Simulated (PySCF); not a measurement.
# A survey of ²⁹Si NMR shifts

Computed data (PySCF 2.14): NMR shieldings at PBE0/pcSseg-1/GIAO, geometry: GFN2-xTB. Non-relativistic Hamiltonian, no solvent, one averaged value for each set of equivalent atoms, one conformer.

Shieldings were converted by a linear fit to measured shifts: ²⁹Si: δ = 279.94 − 0.822σ (rms 8.9 ppm, 72 shifts, 25.8 ppm with the 6 outliers that the fit left out vs TMS, solution or neat liquid). A few per cent of atoms miss by over 2 rms, more outside the fitted compound classes.

(1) Give the ²⁹Si shifts of `Cc1ccccc1[SiH3]`, `CC(C)N([SiH3])C(C)C`.

(2) Order these by ²⁹Si shift, lowest first.
A. O=C1OCC=C1[SiH](F)F
B. F[C@@H]1C[C@H](F)[Si@@H]1Cl
C. Fc1ccc([SiH3])nc1

Results:

(1) 
```
           compound               environment  δ (ppm)
    Cc1ccccc1[SiH3]  silicon bonded to C, 3 H    -67.0
CC(C)N([SiH3])C(C)C  silicon bonded to N, 3 H    -61.6
```

(2) C (-67.6 ppm, silicon bonded to C, 3 H), A (-25.6 ppm, silicon bonded to C, 2 F, H), B (0.7 ppm, silicon bonded to 2 C, Cl, H, in a 4-membered ring).

Cost: 5 timed runs behind this (PBE0/pcSseg-1 NMR shielding; inputs of 12 to 25 atoms) took 19 to 91 s of wall time each (median 30 s), on one thread of various AMD EPYC, Arm Neoverse and Intel Xeon processors (where recorded). Some hosts were shared, so the times are rough.
